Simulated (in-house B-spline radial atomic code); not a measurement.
**Ac3+: [Kr] (4d3/2)3 (4d5/2)6 4f14 5s2 5p6 5d10 6s2 6p6 10s1 (an excited or competing configuration)**

Method: Dirac-Hartree-Fock, average of the jj configuration, Fermi nucleus of rms radius 5.66974 fm. Calculated with an all-electron radial atomic-structure program (B-spline basis).

Effective charges: Z_r = [3n² - l(l+1)]/(2<r>) from the radius, Z_e = n√(-2ε) from the energy, and Slater's rules. Values are occupation-weighted means over j. An effective charge above Z reflects the relativistic contraction of the inner shells.

| shell | electrons | ε (eV) | <r> (bohr) | Z_r | Z_e | Slater |
| --- | --- | --- | --- | --- | --- | --- |
| 1s | 2 | -107590 | 0.01433 | 104.66 | 88.92 | 88.70 |
| 2s | 2 | -20080 | 0.05943 | 100.97 | 76.83 | 84.85 |
| 2p | 6 | -17146 | 0.05491 | 91.06 | 71.00 | 84.85 |
| 3s | 2 | -5135.6 | 0.1544 | 87.44 | 58.28 | 77.75 |
| 3p | 6 | -4288.8 | 0.1572 | 79.52 | 53.26 | 77.75 |
| 3d | 10 | -3396 | 0.1443 | 72.76 | 47.40 | 67.85 |
| 4s | 2 | -1361.7 | 0.3364 | 71.34 | 40.02 | 61.25 |
| 4p | 6 | -1074.8 | 0.3582 | 64.21 | 35.55 | 61.25 |
| 4d | 9 | -737.07 | 0.3755 | 55.92 | 29.44 | 50.20 |
| 4f | 14 | -390.08 | 0.3741 | 48.11 | 21.42 | 39.45 |
| 5s | 2 | -339.3 | 0.7106 | 52.77 | 24.97 | 32.20 |
| 5p | 6 | -247.31 | 0.7901 | 46.19 | 21.32 | 32.20 |
| 5d | 10 | -133.58 | 0.9349 | 36.90 | 15.67 | 18.85 |
| 6s | 2 | -84.651 | 1.558 | 34.66 | 14.97 | 12.25 |
| 6p | 6 | -58.325 | 1.821 | 29.11 | 12.42 | 12.25 |
| 10s | 1 | -5.9524 | 13.8 | 10.87 | 6.61 | 4.00 |

The least bound orbital is 10s1/2 at -5.952 eV, and it is also the most diffuse (<r> = 13.8 bohr). The part-filled 4d shell lies below the filled 6p shell in orbital energy.

For the 1s electron the small component carries 11.8 % of the norm, the zero-frequency Breit interaction raises the level by 455.3 eV, self-energy by 306.4 eV, and vacuum polarisation lowers it by 72.86 eV.

Time and hardware: the run behind this took 1.7 s of wall time on one thread (processor not recorded).
